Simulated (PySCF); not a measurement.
Job file and geometry (Å, from GFN2-xTB) of an NMR shielding run on Germanium Selenide ([Ge]=[Se], GeSe), PySCF, GIAO PBE0/pcSseg-1 NMR shielding, non-relativistic, gas phase; density fitting, a coarse starting grid and PySCF grid level 2 are the driver's defaults:

```
{"job": {"kind": "nmr", "xc": "PBE0", "basis": "pcSseg-1"}, "charge": 0, "multiplicity": 1}
Ge     1.077780    -0.003393    -0.002240
Se    -1.075023     0.004661    -0.011909
```

Q: Write the output of this run.

A: 
```
coarse grid: 14752 points
cycle   1  E = -4477.4701438925  dE = -1.556e+00  |g| = 1.064e+00  |ddm| = 1.856e+00
cycle   2  E = -4476.7856486948  dE =  6.845e-01  |g| = 1.629e+00  |ddm| = 2.141e+00
cycle   3  E = -4477.4413254834  dE = -6.557e-01  |g| = 6.462e-01  |ddm| = 2.268e+00
cycle   4  E = -4477.5730516103  dE = -1.317e-01  |g| = 9.639e-02  |ddm| = 8.546e-01
cycle   5  E = -4477.5739993551  dE = -9.477e-04  |g| = 2.706e-02  |ddm| = 1.048e-01
cycle   6  E = -4477.5742926762  dE = -2.933e-04  |g| = 5.150e-03  |ddm| = 3.654e-02
cycle   7  E = -4477.5742953172  dE = -2.641e-06  |g| = 1.492e-03  |ddm| = 6.653e-03
final grid: 26112 points
cycle   8  E = -4477.5743050279  dE =  4.955e-06  |g| = 3.990e-03  |ddm| = 6.778e-03
cycle   9  E = -4477.5742726756  dE =  3.235e-05  |g| = 1.052e-02  |ddm| = 1.731e-02
cycle  10  E = -4477.5743109493  dE = -3.827e-05  |g| = 3.896e-04  |ddm| = 1.199e-02
cycle  11  E = -4477.5743109878  dE = -3.851e-08  |g| = 2.778e-05  |ddm| = 3.704e-04
cycle  12  E = -4477.5743109880  dE = -1.910e-10  |g| = 4.456e-06  |ddm| = 3.212e-05
converged SCF energy = -4477.5743109880

GIAO shielding tensors (ppm)
atom      isotropic    diamagn.    paramagn.     s11        s22        s33       span
  0 Ge     116.055    2756.224   -2640.169  -1207.988  -1207.988   2764.141   3972.129
  1 Se      48.294    3002.905   -2954.610  -1432.065  -1432.064   3009.012   4441.077
```

Relativistic effects, spin–orbit coupling among them, are left out; they matter for Ge, Se and for the light atoms bonded to it.

Size and cost of the density-fitted run: 82 basis functions, 4.5 s wall time on 1 thread of an x86-64 server CPU, shared host.
